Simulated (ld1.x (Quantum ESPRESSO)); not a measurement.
## Building the TM potential for Cf (Z = 98) (LDA (PZ), non-relativistic).

californium, norm-conserving Troullier–Martins (Kleinman–Bylander form), made with ld1.x (Quantum ESPRESSO) 7.5 (LDA (PZ), non-relativistic). Core [Rn], reference 5f10 6d0.5 7s1.5 7p0. Waves: 7s (bound): rc 4.20 bohr; 7p (bound, empty): rc 4.10 bohr; 5f (bound): rc 1.05 bohr; 6d (bound): rc 3.00 bohr. Local part: the d channel. Core correction: Bessel-smoothed model core inside 0.55 bohr.

(1) Estimate the cutoffs (Ry, on a coarse ladder) from which the occupation-weighted sum of valence levels, in a spherical-Bessel basis at the reference potential, stays within 10 and 1 mRy of its value at 400 Ry.

(2) What does a ghost test show?

(3) Which valence shell sets the plane-wave cutoff?

## Answers

(1) 200 Ry and 260 Ry.

(2) Ghost states, extra bound levels that the all-electron valence spectrum of the same l lacks: s at -21.2 eV, p at -1.99 eV. A true bound ghost makes a file unfit for plane-wave use.

(3) 5f: its level needs 200 Ry to come within 1 mRy, against 15 Ry for 6d.

Its largest configuration-test error is -7100 meV (5f8 6d0 7s0 7p0), which is poor. 3 of 9 tests not solved or not reliable. Not counted: 5f9 6d0 7s0 7p0 (solver errors, printed error -2.0 eV); 5f10 6d0 7s0 7p1 (solver errors, printed error -2.0 eV).

The run behind this needed 2.6 s (wall time) on one thread (processor not recorded).
